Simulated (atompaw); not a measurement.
# Logarithmic derivatives: Li, PAW (atompaw)

* Element: lithium (Li)
* Generator: atompaw 4.2.0.5
* Type: PAW
* Functional: PBE
* Relativity: scalar-relativistic
* Frozen core: [He]
* Valence charge: 1
* Reference configuration: 2s1 2p0
* Partial waves: 2s (bound): rc 2.10 bohr; 2s channel at 0.15 Ry: rc 2.10 bohr; 2p (bound, empty): rc 3.00 bohr; 2p channel at 0.9 Ry: rc 3.00 bohr; 3d channel at 0.05 Ry: rc 3.00 bohr; 3d channel at 0.75 Ry: rc 3.00 bohr
* Local potential: bessel scheme, radius 3.00 bohr
* Core correction: smooth core density matched at 2.05 bohr
* Augmentation charge: sinc compensation charge, radius 2.35 bohr; PAW radius 3.00 bohr; waves and projectors: custom polynom gramschmidtortho

The phase is arctan(r·u′/u) with u = r·R(r), unwrapped; energies in Ry, scanned from -2 to 5 Ry. A pole is an energy at which the radial function vanishes at the test radius. The pseudo phase is shifted by a multiple of π to meet the all-electron one at the reference energy, and phase errors are pseudo minus all-electron; the curves can meet again beyond the range given. Levels narrower than the energy grid can be missing from the lists of poles.

```json
{"channel": "s", "radius (bohr)": "3.00", "reference energy (Ry)": "-0.21", "poles, all-electron": "1.01", "poles, pseudo": "1.01", "unbroken range about the reference energy with phases within 0.05 rad": "below 2.8", "phase error 1 Ry above the reference energy (rad)": "-0.000"}
{"channel": "p", "radius (bohr)": "3.00", "reference energy (Ry)": "-0.08", "poles, all-electron": "0.94, 4.67", "poles, pseudo": "0.94, 4.52", "unbroken range about the reference energy with phases within 0.05 rad": "below 2.4", "phase error 1 Ry above the reference energy (rad)": "+0.000"}
{"channel": "d", "radius (bohr)": "3.00", "reference energy (Ry)": "0.05", "poles, all-electron": "2.73", "poles, pseudo": "2.75", "unbroken range about the reference energy with phases within 0.05 rad": "below 4.3", "phase error 1 Ry above the reference energy (rad)": "+0.000"}
```

Phases in the s channel:

```csv
E (Ry),all-electron,pseudo
-2.00,1.302,1.302
-1.76,1.279,1.278
-1.52,1.248,1.248
-1.28,1.206,1.206
-1.04,1.145,1.145
-0.80,1.047,1.047
-0.56,0.863,0.863
-0.32,0.447,0.447
-0.08,-0.397,-0.397
0.16,-1.039,-1.039
0.40,-1.313,-1.313
0.64,-1.451,-1.451
0.88,-1.536,-1.536
1.12,-1.598,-1.599
1.36,-1.651,-1.651
1.60,-1.701,-1.702
1.84,-1.756,-1.757
2.08,-1.823,-1.826
2.32,-1.920,-1.926
2.56,-2.082,-2.099
2.80,-2.418,-2.470
3.04,-3.150,-3.267
3.28,-3.895,-3.974
3.52,-4.238,-4.281
3.76,-4.400,-4.428
4.00,-4.491,-4.513
4.24,-4.551,-4.569
4.48,-4.593,-4.610
4.72,-4.625,-4.642
4.96,-4.651,-4.668
```

Run time: the atompaw run behind this took 0.42 s of wall time on one thread (processor not recorded).
